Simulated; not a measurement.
SiMeF3 (CH₃F₃Si), relaxed as a singlet with RKS PBE0-D4/def2-SVP, starting from the GFN2-xTB geometry. Force threshold 0.02 eV/Å.

Start:

Cartesian coordinates in Å:
```
C 0.389 0.347 0.891
F 0.741 -0.390 -1.902
F -1.478 0.620 -1.321
F -0.950 -1.734 -0.640
Si -0.316 -0.281 -0.724
H -0.384 0.438 1.650
H 0.847 1.325 0.768
H 1.150 -0.326 1.278
```

**Question.** Estimate the energy that the relaxation releases and the steps that it takes.

**Answer.** 0.09 eV, in 6 steps; 6 s on 2 threads of AMD EPYC 9R45 on a shared host. No frequencies were taken in this run, so the end may be a saddle point.

**Question.** Does the start keep its bonding and symmetry?

**Answer.** By distances, no bond broke or formed. The bond that changes most is C1–Si5, from 1.87 to 1.83 Å (atoms count from 1). Point group C3 at the start, C3v at the end, both within 0.05 Å; within 0.015 Å the end is C3.

**Question.** Predict the relaxed structure.

**Answer.** 
```xyz
8

C     0.3755    0.3341    0.8596
F     0.8038   -0.3766   -1.8671
F    -1.4746    0.6767   -1.2812
F    -0.9526   -1.7446   -0.5680
Si   -0.3151   -0.2803   -0.7213
H    -0.4130    0.4057    1.6232
H     0.8197    1.3314    0.7249
H     1.1564   -0.3464    1.2299
```
Bond lengths: 3 × F–Si 1.60 Å; 1 × C–Si 1.83 Å; 3 × C–H 1.10 Å.
